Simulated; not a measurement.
Values are calculated unless marked as measured or tabulated.
Correlation energies from several functionals, in hartree. Species: Ra [Rn] 7s2; B2+ [He] 2s1; Fr [Rn] 7s1; Zr36+ [He] 2s2. Code: a radial shooting solver on a logarithmic mesh with Libxc functionals. Model: non-relativistic Kohn-Sham, r2SCAN, spin-polarised, spherical densities, point nucleus; meta-GGA in the generalised Kohn-Sham scheme. Every spin shell is full or empty, so the densities are truly spherical. Functionals are evaluated on that one density, not self-consistently.

| functional | Ra | B2+ | Fr | Zr36+ |
|---|---|---|---|---|
| PW92 | -9.1811 | -0.18951 | -9.0772 | -0.49579 |
| VWN5 | -9.2170 | -0.19044 | -9.1130 | -0.49749 |
| Chachiyo | -9.0838 | -0.18598 | -8.9806 | -0.49235 |
| PBE | -5.4283 | -0.055597 | -5.3699 | -0.11218 |
| PBEsol | -6.0712 | -0.071300 | -6.0043 | -0.14208 |
| LYP | -4.7539 | -0.067010 | -4.7025 | -0.14200 |
| P86 | -6.1091 | -0.057910 | -6.0379 | -0.32546 |
| PW91 | -5.8205 | -0.065344 | -5.7571 | -0.15258 |
| AM05 | -8.6609 | -0.16582 | -8.5635 | -0.43521 |
| TPSS | -5.4267 | -0.053715 | -5.3660 | -0.11450 |
| SCAN | -5.4623 | -0.052735 | -5.3937 | -0.12108 |
| r2SCAN | -5.4825 | -0.052813 | -5.4138 | -0.12155 |

Timing: 4 timed runs behind this needed 0.06 to 0.3 s of wall time each, on one thread (processor not recorded).
